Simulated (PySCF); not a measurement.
Compound: In(SbMe3)Me3, C₆H₁₈InSb.
Bonds: In1–Sb2, In1–C15, In1–C19, In1–C23, Sb2–C3, Sb2–C4, Sb2–C5. Hydrogens: H6, H7, H8 on C3; H9, H10, H11 on C4; H12, H13, H14 on C5; H16, H17, H18 on C15; H20, H21, H22 on C19; H24, H25, H26 on C23.

Computed with TDDFT PBE0/def2-SVPD, vertical, gas phase, core orbitals frozen in the response, def2 core potentials past Kr in PySCF. Geometry: PBE0-D3(BJ)/def2-SVP; no solvent, vibrations or thermal averaging. Spin–orbit coupling is left out.

Question: List the vertical singlet excitations with oscillator strengths and describe the spectrum.

Answer: 

| state | λ (nm) | E (eV) | f | main configurations (H = HOMO, L = LUMO) |
| --- | --- | --- | --- | --- |
| S1 | 228.6 | 5.42 | 0.013 | H→L (44%), H-1→L (29%), H→L+1 (20%) |
| S2 | 228.3 | 5.43 | 0.020 | H→L (45%), H-1→L (44%) |
| S3 | 226.9 | 5.46 | 0.019 | H→L+1 (73%), H-1→L (21%) |
| S4 | 225.6 | 5.49 | 0.020 | H-1→L+1 (97%) |
| S5 | 221.6 | 5.59 | 0.034 | H→L+2 (88%) |
| S6 | 219.6 | 5.65 | 0.0075 | H-1→L+2 (85%) |
| S7 | 211.7 | 5.86 | 0.116 | H-2→L (49%), H-2→L+1 (43%) |
| S8 | 211.4 | 5.87 | 0.116 | H-2→L+1 (49%), H-2→L (42%) |
| S9 | 204.1 | 6.07 | 0.020 | H→L+4 (78%), H-2→L+2 (10%) |

Triplets (Tamm–Dancoff): T1 4.98 eV, H-2→L (78%); T2 4.99 eV, H-2→L+1 (87%); T3 5.25 eV, H→L+1 (34%), H-1→L (25%), H-1→L+2 (17%); T4 5.26 eV, H→L (38%), H-1→L (33%), H→L+1 (8%).

The lowest singlet level (S1/S2) comes at 229 nm (523 kJ/mol) in the ultraviolet; it is of moderate strength. The strongest level in the table is S7/S8 at 5.86 eV (212 nm, f = 0.232 summed). S1/S2 and S7/S8 lie within about 0.01 eV of each other in each set. Löwdin shares by element: HOMO (one of a set within 0.03 eV) carbon 55% or more, indium 19%, hydrogen 5% or more (atoms not listed hold the other 21%); LUMO (one of a set within 0.03 eV) antimony 29%, carbon 20% or more, indium 15% (atoms not listed hold the other 36%). Orbital energies (eV): HOMO-3 -8.91, HOMO-2 -6.98, HOMO-1 -6.59, HOMO -6.56, LUMO -0.18, LUMO+1 -0.16, LUMO+2 0.01. The listed states span 0.65 eV. Orbitals of the list HOMO-3 to LUMO+2 that lie within 0.01 eV of each other are written together with a slash and their weights summed (≥ marks a lower bound); for degenerate orbitals outside that list single weights are arbitrary. Only the lowest 10 singlets were computed, as vertical energies without vibronic structure. The highest level found (6.09 eV, f 0.032 so far) is left out, since the window may have cut off a degenerate partner.

Cost: the TDDFT PBE0/def2-SVPD run behind this (26 atoms in its input) needed 3.4 min of wall time on one thread of Arm Neoverse V2, with a peak memory of 1.6 GiB. The host was shared with other jobs.
